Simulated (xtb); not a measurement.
C$_{2}$H$_{7}$Si, doublet, at a GFN2-xTB geometry; GFN2-xTB run with xtb.

A correct input:

The xtb input:
```
$ xtb mol.xyz --gfn 2 --chrg 0 --uhf 1 --json

# file mol.xyz
10

C     -1.56185121     0.49454230     0.03245206
Si    -0.00034788    -0.58210181     0.13677635
C      1.56896069     0.45505303    -0.12764603
H     -1.64262882     0.96231092    -0.94808898
H     -2.45903288    -0.09646820     0.18941523
H     -1.55484237     1.28825268     0.77435229
H     -0.06227941    -1.71333633    -0.79530449
H      1.56105374     0.92190253    -1.11191340
H      2.46231945    -0.15854174    -0.06224444
H      1.65762369     1.24773351     0.61007872
```

It converges to -9.50153 Eh.

Edit:
```diff
-$ xtb mol.xyz --gfn 2 --chrg 0 --uhf 1 --json
+$ xtb mol.xyz --gfn 2 --chrg 0 --uhf 1 --optimise --json
```

### Question
Predict the outcome of the edited job.

### Answer
An option is misspelt. The program ignores the option; the run is otherwise unchanged.

Edit:
```diff
-$ xtb mol.xyz --gfn 2 --chrg 0 --uhf 1 --json
+$ xtb mol.xyz --gfn 2 --uhf 1 --json
+# file .CHRG
+1
+
```

### Question
What does the program do after this edit?

### Answer
A .CHRG file left from another job sets the charge, as no --chrg was typed. The run ends without an error, but with the wrong result: -9.11486 Eh against -9.50153 Eh for the correct input (242.6 kcal/mol). Signs: gap 3.18 eV in place of 3.54 eV; gradient norm 0.061 Eh/bohr in place of 0.000 Eh/bohr.

Edit:
```diff
-H     -1.64262882     0.96231092    -0.94808898
+H    -1.64262882    0.96231092
```

### Question
Predict the outcome of the edited job.

### Answer
The z coordinate of atom 4 was lost. The program stops before any SCF cycle: `-1- Error: Could not parse coordinates from xyz file`.

Edit:
```diff
-$ xtb mol.xyz --gfn 2 --chrg 0 --uhf 1 --json
+$ xtb mol.xyz --gfn 3 --chrg 0 --uhf 1 --json
```

### Question
What happens when this is run?

### Answer
--gfn 3 names no method. The program accepts it and gives the same energy as the correct input, -9.50153 Eh, so here the slip does no harm.
